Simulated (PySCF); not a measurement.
Isomers of C5H12O2Si, from PBE0-D3(BJ)/def2-SVP geometry optimisation, gas phase (PySCF 2.14.0). One conformer each, no zero-point energy, no frequencies.

Question: Which isomer lies lower at this level?
A. `[CH3:1][CH2:2][CH2:3][SiH:4]1[O:5][CH2:6][CH2:7][O:8]1` with C1–C2–C3–Si4 -66°, C2–C3–Si4–O5 73°, C3–Si4–O5–C6 132°, Si4–O5–C6–C7 -28°, O5–C6–C7–O8 35°, C6–C7–O8–Si4 -26°: A = 3533, B = 1078, C = 914.7 MHz, dipole 0.82 D
B. `[CH3:1][CH2:2][SiH:3]1[O:4][CH2:5][CH2:6][CH2:7][O:8]1` with C1–C2–Si3–O4 58°, C2–Si3–O4–C5 -150°, Si3–O4–C5–C6 48°, O4–C5–C6–C7 -59°, C5–C6–C7–O8 58°: A = 2789, B = 1284, C = 1164 MHz, dipole 1.17 D

Answer: B. That is `CC[SiH]1OCCCO1`, 6.6 kcal/mol below the other.

```json
{"SMILES": "CC[SiH]1OCCCO1", "mapped SMILES": "[CH3:1][CH2:2][SiH:3]1[O:4][CH2:5][CH2:6][CH2:7][O:8]1", "E (Eh)": "-636.92483", "relative (kcal/mol)": "0.0", "relative (kJ/mol)": "0.0", "dipole (D)": "1.17"}
{"SMILES": "CCC[SiH]1OCCO1", "mapped SMILES": "[CH3:1][CH2:2][CH2:3][SiH:4]1[O:5][CH2:6][CH2:7][O:8]1", "E (Eh)": "-636.91432", "relative (kcal/mol)": "6.6", "relative (kJ/mol)": "27.6", "dipole (D)": "0.82"}
```

Timing: of two timed runs behind this (PBE0-D3(BJ)/def2-SVP geometry optimisation; inputs of 20 atoms), the shorter needed 2.6 min of wall time and the longer 2.8 min, on one thread of AMD EPYC 7R43 or Arm Neoverse V1. The hosts were shared, so the times are rough.
